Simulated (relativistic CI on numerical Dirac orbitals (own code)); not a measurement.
Calculated levels, Og⁴⁶⁺

Calculated at this level of theory: Dirac-Coulomb-Breit CI, orbitals from a KLI potential per configuration, model QED (radiative potential, 1s self-energy scaled to tabulated hydrogen-like ionisation energies up to Z = 110 and extrapolated), unscaled Slater integrals (own radial code, finite nucleus).

CI space (outside the closed core [Kr] 4d10 4f14): 5s²5p⁶5d⁴, 5s²5p⁶5d³5f, 5s²5p⁵5d⁵, 5s²5p⁶5d³5g, 5s²5p⁶5d³6s, 5s²5p⁵5d⁴5f, 5s5p⁶5d⁵, 5s²5p⁶5d²5f6s, 5s²5p⁵5d⁴5g, 5s²5p⁶5d³6p, 5s²5p⁶5d²5f5g, 5s5p⁶5d⁴5f, 5s²5p⁶5d³6d, 5s²5p⁶5d³7s, 5s²5p⁶5d³6g, 5s²5p⁶5d³7p, 5s²5p⁶5d³7d, 5s5p⁶5d⁴6s, 5s²5p⁶5d³8s, 5s²5p⁶5d²6s², 5s²5p⁶5d5f6s², 5s²5p⁶5d5g6s², 5s²5p⁵5d²5f6s², 5p⁶5d⁶, 5p⁵5d⁷, 5p⁵5d⁶5f. Double excitations out of closed p, d and f shells are left out; levels of such configurations are missing from the list, as are those of other unlisted configurations, and high levels can miss mixing partners. These lack a partner that the ground configuration has and come out too high: 5s²5p⁵5d⁴5g.

The lowest level is 5s²5p⁶5d⁴ ³P0, with 61 % of that term; Hund's rules for 5s²5p⁶5d⁴ give ⁵D with J = 0, of which the calculation keeps J, while another term leads.

```tsv
No.	Configuration	Term	J	E (eV)	%	Next component (%)	Lifetime (s)
1	5s²5p⁶5d⁴	³P	0	0.000	61	22 ⁵D	
2	5s²5p⁶5d⁴	⁵D	1	51.312	53	47 ³P	6.17e-07
3	5s²5p⁶5d⁴	³F	4	56.050	27	26 ¹G	
4	5s²5p⁶5d⁴	⁵D	2	57.472	23	21 ¹D	1.01e-04
5	5s²5p⁶5d⁴	³F	3	58.447	32	20 ³G	1.95e-02
6	5s²5p⁶5d⁴	⁵D	2	105.823	61	15 ³P	3.78e-07
7	5s²5p⁶5d⁴	⁵D	0	106.256	67	24 ¹S	2.91e-07
8	5s²5p⁶5d⁴	³H	4	107.397	40	31 ⁵D	6.15e-07
9	5s²5p⁶5d⁴	⁵D	3	107.919	47	26 ³G	6.14e-07
10	5s²5p⁶5d⁴	³H	5	109.375	65	34 ³G	1.29e-06
11	5s²5p⁶5d⁴	¹I	6	110.695	57	43 ³H	4.81e-04
12	5s²5p⁶5d⁴	³D	1	111.509	47	37 ³P	6.97e-07
13	5s²5p⁶5d⁴	³F	3	112.283	45	24 ³G	1.00e-06
14	5s²5p⁶5d⁴	³G	4	113.010	50	42 ¹G	3.14e-06
15	5s²5p⁶5d⁴	³F	2	113.581	34	29 ³P	2.03e-06
16	5s²5p⁶5d⁴	³F	2	118.734	54	29 ³P	6.20e-07
17	5s²5p⁶5d⁴	³F	4	120.099	63	31 ¹G	2.25e-06
18	5s²5p⁶5d⁴	¹D	2	125.436	54	20 ³P	1.02e-05
19	5s²5p⁶5d⁴	¹S	0	132.516	59	40 ³P	2.55e-06
20	5s²5p⁶5d⁴	⁵D	4	162.368	44	23 ³H	3.19e-07
21	5s²5p⁶5d⁴	⁵D	3	162.752	38	37 ³F	2.88e-07
22	5s²5p⁶5d⁴	³D	1	164.864	42	30 ³P	2.42e-07
23	5s²5p⁶5d⁴	³G	5	165.402	65	34 ³H	5.67e-07
24	5s²5p⁶5d⁴	³H	6	165.651	57	43 ¹I	6.94e-07
25	5s²5p⁶5d⁴	³F	2	168.546	45	34 ³P	3.81e-07
26	5s²5p⁶5d⁴	³D	3	169.241	35	29 ¹F	4.97e-07
27	5s²5p⁶5d⁴	¹S	0	171.844	62	32 ³P	6.38e-07
28	5s²5p⁶5d⁴	³P	1	174.736	85	11 ³D	4.12e-07
29	5s²5p⁶5d⁴	³F	3	174.928	63	32 ¹F	5.60e-07
30	5s²5p⁶5d⁴	¹G	4	175.252	60	25 ³F	5.68e-07
31	5s²5p⁶5d⁴	¹D	2	176.266	49	27 ³P	5.86e-07
32	5s²5p⁶5d⁴	³F	4	221.689	45	20 ¹G	2.40e-07
33	5s²5p⁶5d⁴	¹D	2	225.133	28	28 ³P	2.35e-07
34	5s²5p⁶5d⁴	³P	0	234.696	58	37 ¹S	2.07e-07
35	5s²5p⁵5d⁵	³F°	4	243.512	30	26 ⁵D°	4.64e-11
36	5s²5p⁵5d⁵	³P°	2	246.008	23	18 ³D°	4.27e-11
37	5s²5p⁵5d⁵	³D°	3	250.888	30	17 ⁵P°	4.07e-11
38	5s²5p⁵5d⁵	³D°	1	257.619	30	16 ³P°	1.51e-12
39	5s²5p⁶5d³5f	³H°	4	286.160	40	28 ⁵I°	2.95e-10
40	5s²5p⁶5d³5f	³F°	2	288.026	37	16 ³D°	3.02e-10
41	5s²5p⁶5d³5f	³G°	3	292.352	38	21 ⁵H°	5.44e-10
42	5s²5p⁵5d⁵	⁷P°	4	292.706	32	22 ⁵D°	5.17e-11
43	5s²5p⁵5d⁵	⁵P°	2	295.559	16	11 ³F°	3.60e-11
44	5s²5p⁵5d⁵	⁵P°	3	296.224	21	20 ³F°	3.54e-11
45	5s²5p⁵5d⁵	⁵F°	5	296.553	32	28 ⁵G°	4.37e-11
46	5s²5p⁵5d⁵	³H°	6	297.317	39	30 ⁵G°	5.76e-11
47	5s²5p⁵5d⁵	⁵D°	3	297.581	22	17 ⁵F°	3.40e-11
48	5s²5p⁵5d⁵	⁵P°	1	298.031	29	29 ³P°	5.14e-11
49	5s²5p⁵5d⁵	³F°	4	298.631	39	13 ¹G°	5.77e-11
50	5s²5p⁵5d⁵	³P°	2	298.707	25	13 ¹D°	3.91e-11
51	5s²5p⁵5d⁵	³I°	7	300.022	47	30 ⁵H°	9.21e-11
52	5s²5p⁵5d⁵	³G°	5	300.113	26	15 ³H°	5.73e-11
53	5s²5p⁵5d⁵	³F°	4	300.728	24	14 ⁵F°	4.29e-11
54	5s²5p⁵5d⁵	³F°	3	302.710	27	22 ³D°	3.93e-11
55	5s²5p⁵5d⁵	³G°	4	304.001	26	23 ³F°	9.75e-11
56	5s²5p⁵5d⁵	³H°	6	304.449	45	21 ¹I°	8.18e-11
57	5s²5p⁵5d⁵	³G°	5	304.811	33	28 ³H°	3.63e-11
58	5s²5p⁵5d⁵	³F°	2	305.438	25	23 ³D°	6.09e-11
59	5s²5p⁵5d⁵	³D°	1	306.742	38	21 ¹P°	1.95e-11
60	5s²5p⁵5d⁵	⁵D°	3	308.362	16	11 ¹F°	2.57e-11
61	5s²5p⁵5d⁵	³P°	0	308.410	42	41 ⁵D°	1.64e-12
62	5s²5p⁵5d⁵	³F°	2	308.461	26	19 ¹D°	2.14e-11
63	5s²5p⁵5d⁵	³F°	4	310.535	27	18 ³G°	3.86e-11
64	5s²5p⁵5d⁵	⁵F°	1	311.550	18	17 ³P°	1.01e-12
65	5s²5p⁵5d⁵	³G°	5	311.668	37	14 ¹H°	2.45e-11
66	5s²5p⁵5d⁵	³D°	2	312.032	38	17 ³P°	7.52e-12
67	5s²5p⁵5d⁵	³D°	2	313.672	15	14 ⁵F°	1.23e-12
68	5s²5p⁶5d³5f	³H°	5	315.387	15	14 5s²5p⁵5d⁵ ³G°	1.35e-12
69	5s²5p⁵5d⁵	³G°	3	315.883	17	14 ³F°	1.42e-12
70	5s²5p⁵5d⁵	³H°	4	315.914	17	17 ³G°	1.30e-12
```

Energies count from the lowest computed level; ° marks odd parity; lifetimes are radiative, by E1, M1, E2, M2, E3 decay to levels of this space only; some are left blank where a channel outside the calculation adds to the decay or the decay crosses a small, uncertain gap.

The mean weight of the leading LS term, summed over parents, in these 70 levels is 39 %, and that of the leading jj configuration (from the same eigenvectors) 92 %, so jj coupling describes them better and the LS labels are nominal.

At this charge energies of transitions that change n are usually good to better than 1 %, and those within a shell (Δn = 0) to a few per cent.

LS names give the leading component of a level, which can be under half, so a name can repeat, a term be missing and a line seem to break the LS rules.

Timing: the run behind this took 32 s on one thread of Arm Neoverse N1. The host was shared, so the time is rough.
